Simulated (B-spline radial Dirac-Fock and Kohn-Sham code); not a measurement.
## Db: photoemission with 1000 eV photons

System: the free dubnium atom, configuration [Rn] 5f14 6d3 7s2 (predicted ground configuration).

Input file task.json (cfg lists n, l and occupation; rrms is the nuclear radius in fm):

```json
{"items": [{
  "Z": 105,
  "q": 0,
  "cfg": [[1, 0, 2], [2, 0, 2], [2, 1, 6], [3, 0, 2], [3, 1, 6], [3, 2, 10], [4, 0, 2], [4, 1, 6], [4, 2, 10], [4, 3, 14], [5, 0, 2], [5, 1, 6], [5, 2, 10], [5, 3, 14], [6, 0, 2], [6, 1, 6], [6, 2, 3], [7, 0, 2]],
  "A": 268,
  "rrms": 5.9599,
  "do": ["binding", "quiet", "photo", "scan"],
  "hv": [21.22, 40.81, 60, 80, 100, 150, 200, 300, 400, 600, 800, 1000, 1253.6, 1486.9, 2000, 2984.4, 4000, 5414.7, 6000, 8047.8, 9251.7, 12000, 15000, 17479.3, 22162.9, 30000, 40000, 59318.2, 80000, 100000, 150000, 200000]
}]}
```

Command: `python xray_run.py task.json out`

Method: the independent-particle Dirac-Slater model, thresholds from Dirac-Fock. Computed with an atomic code on a B-spline grid. The asymmetry parameter β is from the dipole term alone. Kinetic energies are from the vacuum level. Open shells are spread statistically over j, without multiplet splitting.

```
subshell  electrons  binding (eV)  kinetic (eV)  σ (kb)      β
   4f5/2          6         756.4         243.6    1340   0.39
   4f7/2          8         732.4         267.6       ?      ?
      5s          2         579.1         420.9    19.5   0.46
   5p1/2          2         483.6         516.4    12.7  -0.01
   5p3/2          4         350.7         649.3    78.8   0.48
   5d3/2          4         210.3         789.7    75.7   0.23
   5d5/2          6         190.6         809.4     124   0.81
   5f5/2          6         29.64         970.4     135   0.80
   5f7/2          8         26.39         973.6     174   0.85
      6s          2         93.43         906.6    5.18   0.82
   6p1/2          2         60.86         939.1    2.96   0.34
   6p3/2          4         37.31         962.7    13.6   0.74
   6d3/2        1.2          5.90         994.1    1.79   0.44
   6d5/2        1.8          5.11         994.9    2.55   0.98
      7s          2          7.58         992.4   0.580   0.88
```

Problem. What are σ and β for 4f7/2?

Solution. σ = 1770 kb, the largest of all subshells and 47 % of the total, and β = 0.38.
